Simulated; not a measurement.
`C[O][Mo]([NH2])(=[O])=[O]` + H–F → `C[O][Mo](=[O])(=[O])[F]` + NH₃  (ligand exchange at a Mo–N bond)

Gas-phase electronic energies from the program, PBE0-D4/def2-TZVP geometries. CCSD(T)/CBS is the MP2 limit (def2-TZVPP, def2-QZVPP) plus CCSD(T) − MP2 in def2-TZVPP, frozen cores. This one scheme is used for every species. Functionals use def2-TZVPP. B3LYP here is the variant with VWN-RPA as its local correlation; programs differ in this. def2 core potentials past Kr. For Mo outer-core shells are correlated without core-valence functions, which leaves a few kJ/mol of doubt a bond. One conformer a species, not always the lowest.

Task: Is it downhill or uphill in electronic energy at CCSD(T)/CBS, and by how much? (An estimate is asked.)

Result: Computed: Downhill: ΔE = -51.1 kJ/mol.

Task: What do these levels give: BLYP-D4, r2SCAN-D4, B97M-V, B3LYP-D4, r2SCANh-D4, BHLYP-D4, CAM-B3LYP-D4, PBE, r2SCANh, CCSD/def2-SVP, CCSD/def2-TZVPP, SCS-MP2/def2-QZVPP? (Estimate.)

Result: The calculation gave: BLYP-D4 -63.3, r2SCAN-D4 -66.8, B97M-V -73.9, B3LYP-D4 -60.0, r2SCANh-D4 -63.8, BHLYP-D4 -58.0, CAM-B3LYP-D4 -63.6, PBE -65.7, r2SCANh -65.2, CCSD/def2-SVP -58.8, CCSD/def2-TZVPP -53.1, SCS-MP2/def2-QZVPP -56.8 kJ/mol.

Largest T1 diagnostic among the species: 0.024, so the coupled-cluster value is less sure than usual.

At CCSD(T), def2-SVP lies −7.8 kJ/mol from the extrapolated value and def2-TZVPP −0.9 kJ/mol. Leaving LDA and LC-ωPBE aside and taking each functional with its dispersion term where it has one, the values, not all of them listed here, spread over 18.3 kJ/mol, from B97M-V to PBE-QIDH. LDA lies +11.8 kJ/mol from PBE without D4. In def2-TZVPP, CCSD(T) changes the Hartree–Fock value by +14.9 kJ/mol (the triples alone add +1.0 kJ/mol) and MP2 changes it by +15.8 kJ/mol.

Wall times of runs on species here (2 to 11 atoms): BLYP-D4/def2-TZVPP single point (4 runs), 0.15 to 3 s each; B3LYP-D4/def2-TZVPP single point (4 runs), 0.25 to 6.5 s each; B97M-V/def2-TZVPP single point (4 runs), 0.45 to 14 s each; CCSD(T)/def2-TZVPP single point (4 runs), 0.25 s to 12 min each. They ran on 2 to 4 threads of various AMD EPYC and Arm Neoverse processors (where recorded). Some hosts were shared, so the times are rough. The program was a development build.
